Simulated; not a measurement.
Results of a calculation; reference values are marked as such.
P V, configuration [Ne] 3s1. Level of theory: scalar-relativistic Kohn-Sham, LDA (Slater exchange, VWN5 correlation), spin-polarised, spherical densities, finite nucleus; open shells are filled with parallel spins first; Fermi nuclear charge, rms radius 3.1889 fm (a radial shooting solver on a logarithmic mesh with Libxc functionals).

Local quantities along the radius. ELF = 1/(1 + alpha^2) is the electron localisation function; alpha = (tau - tau_W)/tau_unif compares the Pauli kinetic energy density with that of the uniform gas (summed over spins); -r V(r) is the screened charge that the Kohn-Sham potential of spin up presents (atomic units); s = |grad rho|/(2 (3 pi^2)^(1/3) rho^(4/3)) is the reduced gradient. tau is taken from the large components.

r (bohr),ELF,alpha,-r V(r),s
0.006029,1.000,0.01027,14.76,0.4192
0.007604,1.000,0.01089,14.70,0.4206
0.009666,1.000,0.01179,14.62,0.4249
0.01219,1.000,0.01303,14.51,0.4322
0.0155,1.000,0.01489,14.38,0.4436
0.01954,1.000,0.01756,14.22,0.4591
0.02484,1.000,0.02184,14.01,0.4811
0.03133,0.999,0.02856,13.76,0.5100
0.03983,0.998,0.04064,13.44,0.5504
0.05023,0.996,0.06255,13.07,0.6029
0.06386,0.988,0.1094,12.62,0.6752
0.08053,0.957,0.2125,12.12,0.7632
0.1024,0.816,0.4741,11.52,0.8575
0.1291,0.477,1.046,10.87,0.8854
0.1641,0.234,1.808,10.12,0.7151
0.207,0.262,1.680,9.342,0.4219
0.2631,0.527,0.9478,8.499,0.2965
0.3318,0.769,0.5483,7.668,0.3574
0.4218,0.859,0.4046,6.848,0.5030
0.532,0.862,0.3996,6.161,0.7090
0.6763,0.757,0.5660,5.599,1.032
0.8529,0.375,1.292,5.193,1.448
1.084,0.130,2.587,4.919,1.521
1.367,0.461,1.082,4.781,1.127
1.738,0.962,0.1977,4.674,1.472
2.192,0.998,0.03969,4.545,2.630
2.787,1.000,0.008849,4.377,5.532
3.514,1.000,0.002354,4.217,13.70
4.468,1.000,0.0006477,4.093,45.72

On this mesh the ELF has minima near r = 0.18, 1.1 bohr, which separate the shells, and maxima near 0.47 (0.87).

Time and hardware: the calculation behind this needed 0.14 s on one thread of Arm Neoverse N1. The host was shared, so the time is rough.
